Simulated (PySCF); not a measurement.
## CH10Ge2SSi

The system: CH10Ge2SSi, a small molecule; neutral, singlet. The structure, one conformer, was relaxed in the gas phase by PBE0-D3(BJ)/def2-SVP. No frequency run checks that it is a minimum.

SMILES: [CH3][GeH]([GeH3])[S][SiH3]

```xyz
15

Ge   -0.323   -0.303   -0.668
C    -1.303   -1.911   -1.174
Ge   -1.517    1.026    0.974
S     1.592   -1.067    0.238
Si    2.632    0.782    0.538
H     0.045    0.540   -1.910
H    -1.539   -2.505   -0.280
H    -2.241   -1.637   -1.679
H    -0.693   -2.519   -1.856
H    -1.682    0.210    2.268
H    -0.752    2.321    1.295
H    -2.914    1.403    0.442
H     4.055    0.433    0.814
H     2.083    1.554    1.694
H     2.546    1.645   -0.681
```
Atom numbers follow the order of the file, from 1.

Shieldings: GIAO PBE0/pcSseg-1. Shifts are against computed references at the same level: C TMS (σ 184.4 ppm), H TMS (σ 31.27 ppm), Si TMS (σ 352.0 ppm). Core levels by delta-SCF with SCAN, pcX-2 on the ionised atom and pcseg-1 elsewhere, spin-free X2C (2p3/2 is the spin-free 2p value less a third of a first-order spin-orbit splitting); from the vacuum level, for chosen atoms.

(1) Give the NMR and core-level values of the distinct atoms.

(2) By CAM-B3LYP/def2-SVPD (TDDFT singlets, Tamm-Dancoff triplets, ionisation by delta-SCF), where does absorption start, and what does vertical ionisation take?

Results:

(1) 
```json
{"atoms": "Ge1", "bonded to": "1 C + 1 Ge + 1 S + 1 H", "σ (ppm)": "1365.0", "δ (ppm)": "-", "core level (eV)": "-"}
{"atoms": "C2", "bonded to": "1 Ge + 3 H", "σ (ppm)": "182.6", "δ (ppm)": "1.8", "core level (eV)": "1s 290.36"}
{"atoms": "Ge3", "bonded to": "1 Ge + 3 H", "σ (ppm)": "1656.7", "δ (ppm)": "-", "core level (eV)": "-"}
{"atoms": "S4", "bonded to": "1 Ge + 1 Si", "σ (ppm)": "810.9", "δ (ppm)": "-", "core level (eV)": "2p3/2 168.29"}
{"atoms": "Si5", "bonded to": "1 S + 3 H", "σ (ppm)": "401.6", "δ (ppm)": "-49.6", "core level (eV)": "2p3/2 107.01"}
{"atoms": "H6", "bonded to": "1 Ge", "σ (ppm)": "26.20", "δ (ppm)": "5.07", "core level (eV)": "-"}
{"atoms": "H7 H8 H9", "bonded to": "1 C", "σ (ppm)": "30.51", "δ (ppm)": "0.75", "core level (eV)": "-"}
{"atoms": "H10 H11 H12", "bonded to": "1 Ge", "σ (ppm)": "27.59", "δ (ppm)": "3.67", "core level (eV)": "-"}
{"atoms": "H13 H14 H15", "bonded to": "1 Si", "σ (ppm)": "26.62", "δ (ppm)": "4.65", "core level (eV)": "-"}
```

Values are those of this one static structure, with the three H of a rotating XH3 group averaged; atoms that internal rotation interchanges would show their mean in an NMR spectrum.

(2) The lowest singlet lies at 5.51 eV (f 0.036), the strongest of the first 6 at 6.92 eV (f 0.247), the lowest triplet at 5.05 eV; vertical ionisation takes 8.88 eV.

Shieldings and excitations lack spin-orbit coupling, which matters at and next to atoms heavier than Zn.

The 3 runs behind this took 3.1 min in all, one thread each of Intel Xeon 6975P-C on a shared host, launched as `OMP_NUM_THREADS=1 python cluster_run.py task.json out`.
